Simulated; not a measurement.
Kinetic energies: the exact non-interacting value of the Kohn-Sham orbitals and orbital-free approximations, in hartree. Species: Og [Rn] 5f14 6d10 7s2 7p6; Ag+ [Kr] 4d10; C4+ [He]. Method: non-relativistic Kohn-Sham, exchange-only LDA, spin-polarised, spherical densities, point nucleus; computed with a radial shooting solver on a logarithmic mesh with Libxc functionals. Every spin shell is full or empty, so the densities are truly spherical. Functionals are evaluated on that one density, not self-consistently.

functional,Og,Ag+,C4+
exact,46303.5,5190.33,31.8661
Thomas-Fermi,44415,4910.5,29.004
TF + vW,58788,7109.7,60.870
TF + vW/5,47289,5350.3,35.377
APBEK,46320,5196.7,32.358
revAPBEK,46371,5206.2,32.641
Perdew 92,46015,5155.3,32.551
Thakkar,45890,5161.6,32.472
Pearson,45959,5141.5,30.954
PG1,51243,5991.0,49.175
DePristo-Kress,46203,5185.7,32.573

Run times: 3 timed runs behind this needed 0.06 to 0.33 s of wall time each, on one thread (processor not recorded).
